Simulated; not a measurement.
A set of 12 reactions (ligand exchange), with CCSD(T)/CBS values in kJ/mol:

| reaction | ΔE |
| --- | --- |
| `N[Si](N)(N)O` + `O[SiH3]` → `N[Si](N)(O)O[SiH3]` + NH₃ | -70.3 |
| `[BH2][GaH][SiH2]C` + `CC(N)O` → `BNC(C)O` + `C[SiH2][GaH2]` | -158.9 |
| `COB(OC)OC` + H₂S → `COB(S)OC` + CH₃OH | 63.3 |
| `C[SiH](F)[SiH2]S` + `N=C=O` → `C[SiH](F)N=C=O` + `[SiH3]S` | -117.6 |
| `B[SiH2]C` + `BO` → `BO[SiH2]B` + CH₄ | -89.6 |
| `NC[S][GeH3]` + CH₃NH₂ → `C[NH][GeH3]` + `NCS` | 56.8 |
| `FB[SeH]` + `OC(F)(F)F` → `FBOC(F)(F)F` + H₂Se | -56.2 |
| `NBCBr` + `CCN` → `CCNBN` + `CBr` | -79.3 |
| `O[SiH2]B(F)Cl` + H₂Se → `FB(Cl)[SeH]` + `O[SiH3]` | -80.1 |
| `CC([SiH3])BCl` + H₂S → `SBCl` + `CC[SiH3]` | -60.4 |
| `[SiH3][SiH2][SiH]1[CH2][AlH]1` + H₂Se → `[SeH][SiH]1[CH2][AlH]1` + `[SiH3][SiH3]` | -48.8 |
| `C=C[O][AlH][OH]` + H–F → `C=C[O][AlH][F]` + H₂O | -44.7 |

Program: an electronic-structure code. Geometries: PBE0-D4/def2-TZVP. ΔE: electronic, gas phase. CCSD(T)/CBS adds triple-zeta CCSD(T) − MP2 to the extrapolated MP2 energy (def2 sets, frozen cores). This one scheme is used for every species. DFT in def2-TZVPP. B3LYP here is the variant with VWN-RPA as its local correlation; programs differ in this. For Br, Ga, Ge, Se outer-core shells are correlated without core-valence functions, which leaves a few kJ/mol of doubt a bond. Scalar relativity is left out up to krypton. Each species was taken in one conformer, which may not be the lowest.

(1) Give the mean, mean absolute and largest difference (level minus CCSD(T)/CBS, kJ/mol) for: PBE-D4, r2SCAN-D4, PBE0-D4, ωB97M-V, PBE, r2SCAN, PBE0, B3LYP, MP2/def2-TZVPP, CCSD(T)/def2-TZVPP, HF/def2-QZVPP, MP2/def2-QZVPP, HF/CBS(def2), MP2/CBS(def2). (Best estimate.)

The largest T1 diagnostic in the set is 0.018, for `N=C=O` (customary mark 0.02).

CCSD(T)/CBS is a level of theory with its own doubt, and the functionals carry their triple-zeta basis error, so these figures describe this set and don't rank the functionals.

## Answers

(1) The calculation gave: 
| level | mean | mean absolute | largest |
| --- | --- | --- | --- |
| PBE-D4 | 5.0 | 7.8 | 24.6 |
| r2SCAN-D4 | 0.2 | 2.4 | -5.6 |
| PBE0-D4 | 3.1 | 5.4 | 14.2 |
| ωB97M-V | -0.8 | 2.7 | -8.8 |
| PBE | 4.1 | 7.6 | 20.8 |
| r2SCAN | -0.1 | 2.4 | -7.2 |
| PBE0 | 2.2 | 5.1 | 10.5 |
| B3LYP | -2.7 | 4.5 | -10.5 |
| MP2/def2-TZVPP | -2.9 | 4.1 | -10.9 |
| CCSD(T)/def2-TZVPP | -0.3 | 1.7 | -4.3 |
| HF/def2-QZVPP | -9.3 | 12.5 | -31.1 |
| MP2/def2-QZVPP | -3.0 | 4.1 | -10.5 |
| HF/CBS(def2) | -9.4 | 12.7 | -31.3 |
| MP2/CBS(def2) | -2.6 | 4.2 | -10.6 |

Wall times of runs on species here (2 to 16 atoms): PBE-D4/def2-TZVPP single point (44 runs), 0.2 to 4 s each on 2 to 4 threads, plus one NVIDIA H100 GPU for 3 of the runs; B97M-V/def2-TZVPP single point (35 runs), 0.45 to 16 s each on 2 to 4 threads, plus one NVIDIA H100 GPU for one of the runs; PBE0-D4/def2-TZVP relaxation (44 runs), 0.6 s to 2.5 min each on 2 to 4 threads, plus one NVIDIA H100 GPU for 3 of the runs; PBE0-D4/def2-TZVP vibrational analysis (35 runs), 0.8 s to 3.2 min each on 2 to 4 threads, plus one NVIDIA H100 GPU for one of the runs. They ran on various AMD EPYC, Arm Neoverse and Intel Xeon processors (where recorded). Some hosts and some GPUs were shared, so the times are rough. The program was a development build.
